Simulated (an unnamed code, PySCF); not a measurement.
C5H9FGe (SMILES C=[CH][Ge]([CH3])([F])[CH]=C), singlet, at a GFN2-xTB geometry, with bond 15-7 at 1.4 times its length. Base run: CASSCF(2,4)/STO-3G (PySCF).

The PySCF input:
```python
from pyscf import gto, scf, mcscf
import numpy

mol = gto.Mole()
mol.atom = '''
    C     2.38467340   -0.23566676    1.38967230
    C     1.85260586    0.38767041    0.35302655
    Ge   -0.02590654    0.18259331   -0.21719403
    C    -1.13566423    1.82978018   -0.15585068
    F     0.15649949   -0.10136594   -1.97344542
    C    -0.89545139   -1.47152743    0.41528784
    C    -2.01175944   -1.50391307    1.12178044
    H     1.80438203   -0.90479648    2.00659206
    H     3.41912623   -0.10724940    1.67314899
    H     2.46011662    1.05064870   -0.24946640
    H    -2.09471883    1.64439603   -0.63082378
    H    -0.63351054    2.63023771   -0.69149514
    H    -1.30173342    2.14576581    0.86899460
    H    -0.40795802   -2.39639570    0.13514582
    H    -2.64871783   -2.80082264    1.56895105
    H    -2.52488555   -0.60108206    1.41443451
'''
mol.basis = 'sto-3g'
mol.verbose = 4
mol.build()

mf = scf.RHF(mol)
mf.kernel()
mc = mcscf.CASSCF(mf, 4, 2)
mc.fix_spin_(ss=0.0)
mc.kernel()
occ = numpy.linalg.eigvalsh(mc.fcisolver.make_rdm1(mc.ci, mc.ncas, mc.nelecas))[::-1]
ss = mc.fcisolver.spin_square(mc.ci, mc.ncas, mc.nelecas)[0]
print('natural occupations', occ.round(4), ' <S^2>', round(ss, 4))
```

Programs used: unnamed code, PySCF; a row that names a program was run with it.

The base run was repeated with changes; each row names its change, and settings that it needs were set with it.

```json
[
 {"change": "base", "ΔE vs base (kcal/mol)": "0.000", "natural occupations": "1.89 0.11 0.00 0.00", "<S^2> of the state": "0.00"},
 {"change": "code = unnamed; correction = SC-NEVPT2, all electrons", "ΔE vs base (kcal/mol)": "-204.4", "natural occupations": "-", "<S^2> of the state": "-"},
 {"change": "conv_tol = 1e-5", "ΔE vs base (kcal/mol)": "0.001", "natural occupations": "1.89 0.11 0.00 0.00", "<S^2> of the state": "0.00"},
 {"change": "fix_spin_ = off", "ΔE vs base (kcal/mol)": "0.000", "natural occupations": "1.89 0.11 0.00 0.00", "<S^2> of the state": "0.00"},
 {"change": "orbitals = fixed (CASCI); correction = SC-NEVPT2", "ΔE vs base (kcal/mol)": "-202.3", "natural occupations": "1.99 0.01 0.00 0.00", "<S^2> of the state": "0.00"},
 {"change": "start = MP2 natural orbitals", "ΔE vs base (kcal/mol)": "0.171", "natural occupations": "1.89 0.11 0.00 0.00", "<S^2> of the state": "0.00"},
 {"change": "correction = SC-NEVPT2", "ΔE vs base (kcal/mol)": "-202.7", "natural occupations": "1.89 0.11 0.00 0.00", "<S^2> of the state": "0.00"},
 {"change": "state_average = 2 states", "ΔE vs base (kcal/mol)": "11.11", "natural occupations": "-", "<S^2> of the state": "-"},
 {"change": "active space = 6 electrons, 5 orbitals", "ΔE vs base (kcal/mol)": "-26.44", "natural occupations": "2.00 1.89 1.88 0.12 0.11", "<S^2> of the state": "0.00"},
 {"change": "active space = 10 electrons, 9 orbitals", "ΔE vs base (kcal/mol)": "-64.4", "natural occupations": "2.00 1.98 1.92 1.89 1.88 0.12 0.12 0.08 0.02", "<S^2> of the state": "0.00"},
 {"change": "orbitals = fixed (CASCI)", "ΔE vs base (kcal/mol)": "22.14", "natural occupations": "1.99 0.01 0.00 0.00", "<S^2> of the state": "0.00"}
]
```

Active orbitals are taken around the Fermi level unless the row says otherwise; CASSCF can end in different local minima, and two programs can end on different orbitals. State-averaged rows give the lowest state.
